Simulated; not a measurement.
Results of a calculation; reference values are marked as such.
Th2+, configuration [Rn] 5f1 7p1 (not the ground configuration).

Code: a radial shooting solver on a logarithmic mesh with Libxc functionals. Model: scalar-relativistic Kohn-Sham, BLYP, spin-polarised, spherical densities, point nucleus; open shells are filled with parallel spins first (spin-orbit coupling, left out, can overturn this in heavy ions).

Energy parts (hartree):
total: -26448.0339
kinetic: 30867.6085
electron-nucleus: -66697.8768
Hartree: 9836.6568
exchange-correlation: -454.4224

Orbitals (lengths in bohr, moments of r in powers of bohr; <r^-3> diverges for s and p1/2; r(90%) holds 90 % of the orbital's charge):
\begin{tabular}{lrrrr}
orbital & occ. & eigenvalue (hartree) & r(90%) & <r^-3> \\ \hline
1s up & 1 & -4045.537 & 0.0260 & - \\
1s down & 1 & -4045.536 & 0.0260 & - \\
2s up & 1 & -750.5095 & 0.0924 & - \\
2s down & 1 & -750.5094 & 0.0924 & - \\
2p up & 3 & -627.8035 & 0.0897 & 43330 \\
2p down & 3 & -627.8033 & 0.0897 & 43330 \\
3s up & 1 & -188.3872 & 0.224 & - \\
3s down & 1 & -188.3846 & 0.224 & - \\
3p up & 3 & -154.1476 & 0.234 & 10420 \\
3p down & 3 & -154.1448 & 0.234 & 10420 \\
3d up & 5 & -123.5239 & 0.220 & 1180 \\
3d down & 5 & -123.5217 & 0.220 & 1180 \\
4s up & 1 & -47.65399 & 0.474 & - \\
4s down & 1 & -47.65201 & 0.474 & - \\
4p up & 3 & -36.46597 & 0.515 & 2705 \\
4p down & 3 & -36.46427 & 0.515 & 2705 \\
4d up & 5 & -24.89286 & 0.549 & 277.6 \\
4d down & 5 & -24.89103 & 0.549 & 277.6 \\
4f up & 7 & -12.50017 & 0.576 & 61.15 \\
4f down & 7 & -12.49743 & 0.576 & 61.15 \\
5s up & 1 & -10.81297 & 0.985 & - \\
5s down & 1 & -10.80358 & 0.984 & - \\
5p up & 3 & -7.40880 & 1.12 & 617.8 \\
5p down & 3 & -7.39603 & 1.12 & 618.9 \\
5d up & 5 & -3.75795 & 1.36 & 50.52 \\
5d down & 5 & -3.74071 & 1.36 & 50.68 \\
5f up & 1 & -0.59927 & 2.63 & 4.175 \\
5f down & 0 & -0.57880 & 2.64 & 4.163 \\
6s up & 1 & -2.15900 & 2.19 & - \\
6s down & 1 & -2.13659 & 2.19 & - \\
6p up & 3 & -1.34031 & 2.70 & 101.6 \\
6p down & 3 & -1.32128 & 2.71 & 100.7 \\
7p up & 1 & -0.41635 & 6.27 & 17.13 \\
\end{tabular}

The highest occupied level is 7p up at -11.330 eV. The configuration is held as typed, so some empty levels lie below it. Summed over all electrons, <r^2> = 74.97 bohr^2, which gives a Langevin (diamagnetic) susceptibility term of -59.4 x 10^-6 cm^3/mol.

Cost: the calculation behind this took 0.6 s of wall time on one thread (processor not recorded).
